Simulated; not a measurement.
No+, 101 electrons, occupied as [Rn] 5f14 7s0.5 6f0.5 (fractional occupations, a model configuration).

All-electron calculation, scalar-relativistic Kohn-Sham, PBE, spin-polarised, spherical densities, finite nucleus; open shells are filled with parallel spins first (spin-orbit coupling, left out, can overturn this in heavy ions); Fermi nuclear charge, rms radius 5.9 fm (estimated from 0.836 A^(1/3) + 0.57 fm). Program: a radial shooting solver on a logarithmic mesh with Libxc functionals.

Energy parts (eV):
part                       energy
total                  -994337.82
kinetic                1228750.24
electron-nucleus      -2571499.76
Hartree                 363959.11
exchange-correlation    -15547.41

Orbitals (lengths in bohr, moments of r in powers of bohr; <r^-3> diverges for s and p1/2):
orbital  occ.  eigenvalue (eV)   <r^-3>       <r^4>   <1/r>
1s up       1        -149947.5        -   1.106e-07   149.8
1s down     1        -149947.5        -   1.106e-07   149.8
2s up       1        -29221.97        -  0.00001432   35.39
2s down     1        -29221.97        -  0.00001432   35.39
2p up       3        -23265.53    74720  0.00001473   27.63
2p down     3        -23265.53    74720  0.00001473   27.63
3s up       1        -7616.493        -   0.0005037   12.89
3s down     1        -7616.494        -   0.0005037   12.89
3p up       3        -6000.560    18890   0.0006587   10.75
3p down     3        -6000.561    18890   0.0006587   10.75
3d up       5        -4816.922     1885   0.0005177   9.832
3d down     5        -4816.922     1885   0.0005177   9.832
4s up       1        -2055.494        -    0.009679   5.651
4s down     1        -2055.493        -    0.009679   5.651
4p up       3        -1530.030     5241     0.01430   4.814
4p down     3        -1530.027     5241     0.01430   4.814
4d up       5        -1078.868    486.3     0.01751   4.337
4d down     5        -1078.866    486.3     0.01750   4.337
4f up       7        -628.5120    112.7     0.01737   3.996
4f down     7        -628.5104    112.7     0.01737   3.996
5s up       1        -481.3172        -      0.1544   2.627
5s down     1        -481.3189        -      0.1544   2.627
5p up       3        -311.8510     1375      0.2665   2.217
5p down     3        -311.8534     1375      0.2665   2.217
5d up       5        -156.0107    107.5      0.5099   1.864
5d down     5        -156.0105    107.5      0.5098   1.864
5f up       7         -15.2896    13.15       4.447   1.282
5f down     7         -15.2592    13.18       4.303   1.284
6s up       1         -73.1798        -       3.852   1.103
6s down     1         -73.1539        -       3.838   1.104
6p up       3         -35.1549    194.7       11.60  0.8285
6p down     3         -35.0558    195.8       11.43  0.8306
6f up     0.5          -2.1230  0.01710       18200  0.1119
7s up     0.5         -11.6317        -       224.0  0.3779
7s down     0         -11.0949        -       208.5  0.3835

The highest occupied level is 6f up at -2.123 eV. The configuration is held as typed, so some empty levels lie below it. The electron density at the nucleus is 1.637e+07 e/bohr^3 (large components only). Spin moment in Bohr magnetons: 1. The spin density at the nucleus is 211.5 e/bohr^3 (1s 0.7, 2s 0.2, 3s 0.2, 4s -0.1, 5s 0.4, 6s -3.3, 7s 213.5).

Cost: the calculation behind this took 0.47 s (wall time) on one thread (processor not recorded).
